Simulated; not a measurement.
Harmonic frequencies (cm⁻¹) at PBE0-D4/def2-TZVP from the program: 30, 43, 68, 91, 106, 164, 216, 330, 370, 414, 463, 516, 542, 624, 656, 692, 761, 789, 835, 876, 931, 942, 1215, 1433, 1441, 1896, 2158, 2204, 2215, 2221, 3032, 3104, 3138.

Each molecule was computed in one conformer, which needn't be the lowest.

Problem. Which molecule is it?
A. `[CH3][AlH][SiH](F)[SiH3]`
B. `C1CO[SiH2]N1`
C. `[InH2][CH2]N1[SiH2][SiH2]1`
D. `BOB[SiH2][AlH2]`

Solution. A.

Wall times of runs on species here: PBE0-D4/def2-TZVP vibrational analysis (4 runs), 82 s to 3 min each. They ran on 2 to 4 threads of various AMD EPYC and Arm Neoverse processors (where recorded), plus one NVIDIA H100 GPU for one of the runs. Some shared hosts and GPUs; development build.
